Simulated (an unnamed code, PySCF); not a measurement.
Torsion C1–O2–Ge3–N4 in CH5GeNO (SMILES C[O][Ge][NH2]); at each angle all else is relaxed with GFN2-xTB, and the levels are single points there.
Geometry at 180° (charge 0, multiplicity 1):
```xyz
9

C     -1.711    -0.073     0.287
O     -0.368     0.200     0.003
Ge     1.113     0.013     1.031
N      2.172     0.630    -0.295
H     -2.297     0.843     0.174
H     -1.860    -0.458     1.301
H     -2.086    -0.816    -0.424
H      3.173     0.744    -0.262
H      1.810     0.911    -1.193
```

On the grid 0° to 330°, 300° is the highest and 180° the lowest point at MP2/CBS(cc-pVTZ, cc-pVQZ) + ΔCCSD(T)/cc-pVTZ.

Cores are frozen in the correlated methods. Filled d and f shells under p-block atoms count as core. CBS: X⁻³ extrapolation of the correlation energy, Hartree–Fock from the larger set.

The values were computed with the unnamed code (Gaussian basis) for Hartree–Fock, density functionals and correlated methods; PySCF for the dispersion terms.

**Question.** What energy at 300° less that at 180° does PBE-D4/def2-TZVPP give?

**Answer.** 28 kJ/mol

The unnamed code is a quantum-chemistry and plane-wave program.
